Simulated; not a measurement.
Results of a calculation; reference values are marked as such.
The nuclear charge of the plutonium ion Pu2+ is varied continuously with 92 electrons held in [Rn] 5f6. Level of theory: scalar-relativistic Kohn-Sham, PBE, spin-unpolarised, spherical densities, finite nucleus; Fermi nuclear charge, rms radius 5.8948 fm (a radial shooting solver on a logarithmic mesh with Libxc functionals). By the Hellmann-Feynman theorem dE/dZ = E(electron-nucleus)/Z, the electronic potential at the nucleus (averaged over a nucleus of fixed radius). The scalar-relativistic energy here is not variational (the density holds large components alone), so the two differ by a part that grows with Z.

Z      E (hartree)  E(electron-nucleus)/Z (hartree)  HOMO  e(HOMO) (eV)  <r> HOMO (bohr)
93     -28747.2819                         -783.491    5f        -4.175            1.665
93.25  -28946.1913                         -787.089    5f        -6.488            1.566
93.5   -29146.0290                         -790.689    5f        -9.146            1.492
93.75  -29346.7961                         -794.293    5f       -12.073            1.433
94     -29548.4943                         -797.903    5f       -15.221            1.384
94.25  -29751.1257                         -801.522    5f       -18.562            1.342
94.5   -29954.6927                         -805.149    5f       -22.075            1.305
94.75  -30159.1979                         -808.785    5f       -25.746            1.272
95     -30364.6441                         -812.432    5f       -29.563            1.243

The central difference of E at Z = 94 is -808.659 hartree, to compare with the third column; the second derivative is -14.9 hartree.

Run times: 9 timed runs behind this needed 0.19 to 0.22 s of wall time each (median 0.19 s), on one thread (processor not recorded).
